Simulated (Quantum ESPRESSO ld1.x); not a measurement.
Species: Sm II. Configuration: [Kr] 4d10 4f6 5s2 5p4 6s1 5f2 (not the ground configuration). Calculated with ld1.x of Quantum ESPRESSO 7.5: Dirac Kohn-Sham, PBE, spin-unpolarised, spherical densities, point nucleus; open shells fill j = l - 1/2 first.

Normalised radial functions P(r) = r R(r) (large component), r in bohr:

r,5s1/2,5p3/2,6s1/2
0.001801,0.0650,0.0018,0.0270
0.002935,0.0927,0.0044,0.0385
0.004743,0.1247,0.0106,0.0518
0.007665,0.1524,0.0247,0.0633
0.01239,0.1541,0.0540,0.0640
0.02018,0.0916,0.1085,0.0380
0.03261,-0.0594,0.1816,-0.0247
0.0527,-0.2299,0.2184,-0.0955
0.08517,-0.1824,0.0944,-0.0754
0.1387,0.2109,-0.2143,0.0881
0.2242,0.3074,-0.2649,0.1256
0.3624,-0.3599,0.2673,-0.1528
0.5856,-0.3346,0.3838,-0.1180
0.9464,0.7516,-0.4890,0.3199
1.542,0.8892,-0.9093,0.0777
2.491,0.2531,-0.4095,-0.5808
4.026,0.0160,-0.0518,-0.5076
6.507,0.0001,-0.0011,-0.1076
10.6,0.0000,0.0000,-0.0034
17.13,0.0000,0.0000,0.0000

5s1/2: eigenvalue -63.825 eV, 4 radial nodes at r = 0.0278, 0.110, 0.288, 0.686 bohr, <r> = 1.38 bohr, 90 % of the charge inside 1.97 bohr. 5p3/2: eigenvalue -41.641 eV, 3 radial nodes at r = 0.100, 0.295, 0.746 bohr, <r> = 1.61 bohr, 90 % of the charge inside 2.33 bohr. 6s1/2: eigenvalue -14.575 eV, 5 radial nodes at r = 0.0278, 0.110, 0.287, 0.666, 1.63 bohr, <r> = 3.30 bohr, 90 % of the charge inside 4.70 bohr.

Run time: the run behind this took 0.87 s of wall time on one thread (processor not recorded).
